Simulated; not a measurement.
Harmonic frequencies (cm⁻¹) at PBE0-D4/def2-TZVP from the program: 56, 56, 58, 58, 58, 146, 146, 146, 216, 216, 216, 237, 237, 430, 434, 434, 434, 730, 730, 730, 732, 732, 732, 732, 732, 2081, 2081, 2081, 2086, 3450, 3450, 3450, 3450.

Problem. Which molecule is it?
A. `C[NH][Hf]([OH])([Cl])[Cl]`
B. `C#[C][Hf]([C]#C)([C]#C)[C]#C`
C. `O=C=[N][Hf]([N]=C=O)([N]=C=O)[N]=C=O`
D. `C[O][Hf]([Cl])([I])[O]C`

Solution. B.

Wall-clock times of runs on species here: PBE0-D4/def2-TZVP vibrational analysis (4 runs), 2 to 4.4 min each. They ran on one NVIDIA H100 GPU, with 2 to 4 threads of AMD EPYC 7R13. Shared hosts and GPUs; development build.
